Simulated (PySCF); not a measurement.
Job file and geometry (Å, from GFN2-xTB) of an NMR shielding run on `InChI=1S/C6H7FGe/c1-2-6-5(7)3-4-8-6/h1,3,6H,4,8H2/t6-/m1/s1`, GIAO PBE0/pcSseg-1 NMR shielding, non-relativistic, gas phase (PySCF 2.14.0, density-fitted response routines); density fitting, a coarse starting grid and PySCF grid level 2 are the driver's defaults:

```
$ OMP_NUM_THREADS=1 python probes_run.py task.json out

{"job": {"kind": "nmr", "xc": "PBE0", "basis": "pcSseg-1"}, "charge": 0, "multiplicity": 1}
C      2.630181     1.235702    -0.965477
C      1.703540     0.936007    -0.268761
C      0.584645     0.514754     0.544405
Ge    -1.180266     1.059571    -0.234533
C     -1.548016    -0.789365    -0.864526
C     -0.508679    -1.602555    -0.157238
C      0.457940    -0.981902     0.497993
F      1.414516    -1.672141     1.158190
H      3.450412     1.513928    -1.557233
H      0.750012     0.847936     1.573209
H     -1.071926     2.112664    -1.300689
H     -2.151982     1.548107     0.809891
H     -2.548088    -1.150744    -0.623502
H     -1.428115    -0.883390    -1.945744
H     -0.558588    -2.680583    -0.193552
```

Q: What does the program print?

A: 
```
coarse grid: 61104 points
cycle   1  E = -2408.5934823529  dE =  5.287e-01  |g| = 1.012e+00  |ddm| = 3.905e+00
cycle   2  E = -2408.5282985566  dE =  6.518e-02  |g| = 1.136e+00  |ddm| = 1.423e+00
cycle   3  E = -2408.6923755855  dE = -1.641e-01  |g| = 2.072e-01  |ddm| = 8.947e-01
cycle   4  E = -2408.6998890629  dE = -7.513e-03  |g| = 1.126e-01  |ddm| = 2.421e-01
cycle   5  E = -2408.7026918308  dE = -2.803e-03  |g| = 2.553e-02  |ddm| = 8.721e-02
cycle   6  E = -2408.7028266606  dE = -1.348e-04  |g| = 6.689e-03  |ddm| = 2.281e-02
cycle   7  E = -2408.7028357626  dE = -9.102e-06  |g| = 2.066e-03  |ddm| = 6.565e-03
final grid: 129496 points
cycle   8  E = -2408.7028180931  dE =  1.442e-06  |g| = 3.241e-03  |ddm| = 4.783e-03
cycle   9  E = -2408.7028131761  dE =  4.917e-06  |g| = 5.632e-03  |ddm| = 7.289e-03
cycle  10  E = -2408.7028204972  dE = -7.321e-06  |g| = 3.501e-04  |ddm| = 4.669e-03
cycle  11  E = -2408.7028205250  dE = -2.777e-08  |g| = 9.694e-05  |ddm| = 3.165e-04
cycle  12  E = -2408.7028205272  dE = -2.277e-09  |g| = 1.847e-05  |ddm| = 8.747e-05
cycle  13  E = -2408.7028205273  dE = -7.094e-11  |g| = 2.233e-06  |ddm| = 1.534e-05
converged SCF energy = -2408.7028205273

GIAO shielding tensors (ppm)
atom      isotropic    diamagn.    paramagn.     s11        s22        s33       span
  0 C      110.982     257.644    -146.662     40.770     46.078    246.097    205.327
  1 C       99.863     261.615    -161.752     -2.848      5.870    296.567    299.414
  2 C      165.834     245.860     -80.027    153.365    164.552    179.584     26.220
  3 Ge    1420.483    2753.566   -1333.083   1292.187   1421.567   1547.696    255.508
  4 C      173.796     251.430     -77.634    159.942    166.384    195.062     35.120
  5 C       73.985     257.445    -183.460    -14.481     92.053    144.383    158.863
  6 C       14.361     250.779    -236.417    -80.982     46.918     77.147    158.129
  7 F      276.856     474.250    -197.394    176.506    291.514    362.547    186.042
  8 H       30.097      34.192      -4.095     24.817     24.998     40.477     15.660
  9 H       28.701      27.753       0.948     24.337     26.705     35.062     10.725
 10 H       27.142      28.148      -1.006     20.939     22.062     38.424     17.485
 11 H       27.080      28.344      -1.264     20.775     21.485     38.980     18.205
 12 H       29.894      29.099       0.795     24.884     26.853     37.945     13.060
 13 H       29.511      29.473       0.038     25.159     26.310     37.063     11.904
 14 H       26.135      30.062      -3.927     22.911     26.887     28.608      5.697
```

Relativistic effects, spin–orbit coupling among them, are left out; they matter for Ge and for the light atoms bonded to it.

Size and cost of the density-fitted run: 195 basis functions, 78 s wall time on 1 thread of an Arm Neoverse N1, shared host; peak memory 0.99 GiB.
